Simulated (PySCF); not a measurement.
Isomers of C6H15ClSi2, one GFN2-xTB conformer each. Single-point energies are computed at PBE0/pcSseg-1 (PySCF, gas phase, no added dispersion term), electronic only.

```tsv
SMILES	GFN2-xTB relative energy (kcal/mol)
CC(C)C/C=C(\Cl)[SiH2][SiH3]	13.7
[SiH3]CC[SiH2][C@@H](Cl)C1CC1	19.7
C=C[Si@H](Cl)[SiH2]C(C)(C)C	0.7
C=C(C)[Si@@H](Cl)CC[SiH2]C	0.0
```

Conformers: `[CH3:1][CH:2]([CH3:3])[CH2:4]/[CH:5]=[C:6](\[Cl:7])[SiH2:8][SiH3:9]` with C1–C2–C4–C5 66°, C2–C4–C5–C6 -113°, C5–C6–Si8–Si9 -111°; `[SiH3:1][CH2:2][CH2:3][SiH2:4][C@@H:5]([Cl:6])[CH:7]1[CH2:8][CH2:9]1` with Si1–C2–C3–Si4 72°, C2–C3–Si4–C5 173°, C3–Si4–C5–Cl6 -63°, Si4–C5–C7–C8 85°; `[CH2:1]=[CH:2][Si@H:3]([Cl:4])[SiH2:5][C:6]([CH3:7])([CH3:8])[CH3:9]` with C1–C2–Si3–Cl4 -175°, C2–Si3–Si5–C6 51°; `[CH2:1]=[C:2]([CH3:3])[Si@@H:4]([Cl:5])[CH2:6][CH2:7][SiH2:8][CH3:9]` with C1–C2–Si4–Cl5 -114°, C2–Si4–C6–C7 180°, Si4–C6–C7–Si8 -178°, C6–C7–Si8–C9 -61°.

Task: What does PBE0/pcSseg-1 give for the same structures?

Result: 
```json
{"SMILES": "C=C(C)[Si@@H](Cl)CC[SiH2]C", "PBE0/pcSseg-1 E (Eh)": "-1276.14341", "PBE0/pcSseg-1 (kcal/mol)": "0.0", "GFN2-xTB (kcal/mol)": "0.0", "point group": "C1"}
{"SMILES": "C=C[Si@H](Cl)[SiH2]C(C)(C)C", "PBE0/pcSseg-1 E (Eh)": "-1276.12379", "PBE0/pcSseg-1 (kcal/mol)": "12.3", "GFN2-xTB (kcal/mol)": "0.7", "point group": "C1"}
{"SMILES": "CC(C)C/C=C(\\Cl)[SiH2][SiH3]", "PBE0/pcSseg-1 E (Eh)": "-1276.07208", "PBE0/pcSseg-1 (kcal/mol)": "44.8", "GFN2-xTB (kcal/mol)": "13.7", "point group": "C1"}
{"SMILES": "[SiH3]CC[SiH2][C@@H](Cl)C1CC1", "PBE0/pcSseg-1 E (Eh)": "-1276.06102", "PBE0/pcSseg-1 (kcal/mol)": "51.7", "GFN2-xTB (kcal/mol)": "19.7", "point group": "C1"}
```

Both levels put the same isomer lowest; measured from each level's own lowest isomer, the values differ by up to 32.0 kcal/mol ([SiH3]CC[SiH2][C@@H](Cl)C1CC1: 19.7 against 51.7). As drawn, the lowest has a C=C bond outside aromatic rings, which the highest lacks; the highest has a three-membered ring, which the lowest lacks.

Task: Which frontier levels, dipoles and rotational constants go with these structures?

Result: 
| SMILES | HOMO (eV, PBE0/pcSseg-1) | LUMO (eV) | dipole (D) | A, B, C (MHz) |
| --- | --- | --- | --- | --- |
| C=C(C)[Si@@H](Cl)CC[SiH2]C | -7.77 | -0.42 | 1.61 | 1576, 421.0, 372.8 |
| C=C[Si@H](Cl)[SiH2]C(C)(C)C | -7.59 | -0.83 | 2.12 | 1215, 654.2, 537.2 |
| CC(C)C/C=C(\Cl)[SiH2][SiH3] | -7.22 | -0.47 | 1.71 | 1537, 451.0, 426.0 |
| [SiH3]CC[SiH2][C@@H](Cl)C1CC1 | -7.67 | 0.35 | 1.49 | 1511, 457.7, 385.2 |

Timing: 4 timed runs behind this (PBE0/pcSseg-1 NMR shielding; inputs of 24 atoms) took 69 s to 2.9 min of wall time each, on one thread of various Arm Neoverse and Intel Xeon processors. The hosts were shared, so the times are rough.
